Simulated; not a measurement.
Consider the formal exchange of groups at a Ga–C bond: `[CH3][GaH][CH3]` + `NC(O)SS` → `[CH3][GaH][S]S` + `CC(N)O`.

Calculated with an electronic-structure code (gas phase, PBE0-D4/def2-TZVP geometries, no zero-point term in ΔE). CCSD(T)/CBS adds triple-zeta CCSD(T) − MP2 to the extrapolated MP2 energy (def2 sets, frozen cores). DFT in def2-TZVPP. For Ga outer-core shells are correlated without core-valence functions, which leaves a few kJ/mol of doubt a bond. Scalar relativity is left out up to krypton. One conformer a species, not always the lowest.

(1) Is it downhill or uphill in electronic energy at CCSD(T)/CBS, and by how much? (Best estimate.)

(2) What do these levels give: PBE-D4, r2SCAN-D4, PBE0-D4, MP2/def2-TZVPP, CCSD/def2-TZVPP, HF/def2-QZVPP? (An estimate is asked.)

Largest T1 diagnostic among the species: 0.013.

Answers

(1) The calculation gave: Downhill: ΔE = -1.11 eV.

(2) The calculation gave: PBE-D4 -1.01, r2SCAN-D4 -1.06, PBE0-D4 -1.07, MP2/def2-TZVPP -1.08, CCSD/def2-TZVPP -1.13, HF/def2-QZVPP -1.29 eV.

In def2-TZVPP, CCSD(T) changes the Hartree–Fock value by +0.19 eV (the triples alone add +0.03 eV) and MP2 changes it by +0.21 eV. From PBE to PBE0 (25 % exact exchange), in def2-TZVPP and without D4, ΔE moves by −0.05 eV.

Wall times of runs on species here (9 to 11 atoms): PBE-D4/def2-TZVPP single point (4 runs), 2 to 13 s each; PBE0-D4/def2-TZVP vibrational analysis (3 runs), 84 s to 6.7 min each. They ran on 2 to 4 threads of Arm Neoverse V1 or Arm Neoverse V2 (where recorded). Some hosts were shared, and the program was a development build.
